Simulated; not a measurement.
Reactions of BH₇SeSi₂ (`[SiH3][SiH2]B[SeH]`).

Isolated molecules relaxed with PBE0-D4/def2-TZVP; ΔE leaves out vibrations. CCSD(T)/CBS adds triple-zeta CCSD(T) − MP2 to the extrapolated MP2 energy (def2 sets, frozen cores). This one scheme is used for every species. DFT in def2-TZVPP. B3LYP here is the variant with VWN-RPA as its local correlation; programs differ in this. For Ge, Se outer-core shells are correlated without core-valence functions, which leaves a few kJ/mol of doubt a bond. Scalar relativity is left out up to krypton. Each species was taken in one conformer, which may not be the lowest.

```
                                                                reaction  CCSD(T)/CBS(def2) (kJ/mol)
                   `[SiH3][SiH2]B[SeH]` + HCl → `[SiH3][SiH2]BCl` + H₂Se                          11
 `[SiH3][SiH2]B[SeH]` + `NCN[SiH3]` → `[SiH3]NB[SeH]` + `NC[SiH2][SiH3]`                        -151
                       `[SiH3][SiH2]B[SeH]` + NH₃ → `NB[SeH]` + disilane                        -111
`[SiH3][SiH2]B[SeH]` + `[SH][GeH3]` → `[SiH3][SiH2][S][GeH3]` + `B[SeH]`                         -65
                         `[SiH3][SiH2]B[SeH]` + H₂ → `B[SeH]` + disilane                           ?
             `[SiH3][SiH2]B[SeH]` + `BCS` → `BCS[SiH2][SiH3]` + `B[SeH]`                           ?
           `[SiH3][SiH2]B[SeH]` + `N[SiH3]` → `[SiH3]NB[SeH]` + disilane                        -114
           `[SiH3][SiH2]B[SeH]` + `OPO` → `OP(O)[SeH]` + `B[SiH2][SiH3]`                          81
  `[SiH3][SiH2]B[SeH]` + `N[SiH2]F` → `N[SiH](F)[SeH]` + `B[SiH2][SiH3]`                           ?
                    `[SiH3][SiH2]B[SeH]` + NH₃ → `NB[SiH2][SiH3]` + H₂Se                         -38
```

**Question.** Fill in the missing values. (Estimate.)

**Answer.** The program gave: `[SiH3][SiH2]B[SeH]` + H₂ → `B[SeH]` + disilane: -19.5 kJ/mol; `[SiH3][SiH2]B[SeH]` + `BCS` → `BCS[SiH2][SiH3]` + `B[SeH]`: -59.8 kJ/mol; `[SiH3][SiH2]B[SeH]` + `N[SiH2]F` → `N[SiH](F)[SeH]` + `B[SiH2][SiH3]`: +45.8 kJ/mol.

Largest T1 diagnostic: 0.014, for `[SiH3][SiH2]B[SeH]`.

Wall-clock times of runs on species here (2 to 14 atoms): PBE0-D4/def2-TZVPP single point (23 runs), 0.05 to 6.5 s each; PBE0-D4/def2-TZVP relaxation (23 runs), 0.15 to 93 s each; CCSD(T)/def2-TZVPP single point (23 runs), 0.1 s to 14 min each; PBE0-D4/def2-TZVP vibrational analysis (19 runs), 0.15 s to 4.6 min each. They ran on 2 to 4 threads of various AMD EPYC, Arm Neoverse and Intel Xeon processors (where recorded). Some hosts were shared with other jobs. The program was a development build.
